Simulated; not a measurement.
Worked example: CHBr2F + GeH3Br → CH2BrF + GeH2Br2

Species: CHBr2F (dibromofluoromethane) `FC(Br)Br`, singlet; GeH3Br `[GeH3][Br]`, singlet; CH2BrF `FCBr`, singlet; GeH2Br2 `[Br][GeH2][Br]`, singlet. The partners trade Br for H: C–Br and Ge–H bonds give way to C–H and Ge–Br.

Shapes, held fixed at every level: PBE0-D4/def2-TZVP. Programs: an electronic-structure code. The zero-point and thermal change to 298 K, harmonic and unscaled (PBE0-D4/def2-TZVP), is +10.2 kJ/mol.

At CCSD(T)/def2-TZVPP; 1 Eh = 2625.50 kJ/mol:

| species | energy (Eh) |
| --- | --- |
| CHBr2F | -5283.774106 |
| GeH3Br | -4650.143558 |
| CH2BrF | -2711.672087 |
| GeH2Br2 | -7222.301184 |

**Question.** Work out ΔH(298 K) of the reaction at this level.

**Answer.** 
1. Products less reactants: (-2711.672087) + (-7222.301184) − [(-5283.774106) + (-4650.143558)] = -0.055607 Eh = -146.0 kJ/mol.
2. With the thermal change: -146.0 + (+10.2) = -135.8 kJ/mol.

Other levels give -160.9 (HF/def2-SVP) to -127.9 kJ/mol (PBE-D4/def2-TZVPP). No measured value is set beside it here. Relativity is left out for Br, Ge. Outer-core shells of Br, Ge are correlated in most correlated rows, in sets that cover them unevenly.

Time and hardware: 28 timed runs behind this (inputs of 5 atoms) took 0.7 to 59 s of wall time each (median 2.8 s), on 2 to 4 threads of Arm Neoverse V1 or Arm Neoverse V2 (where recorded). Some hosts were shared with other jobs. The program was a development build.
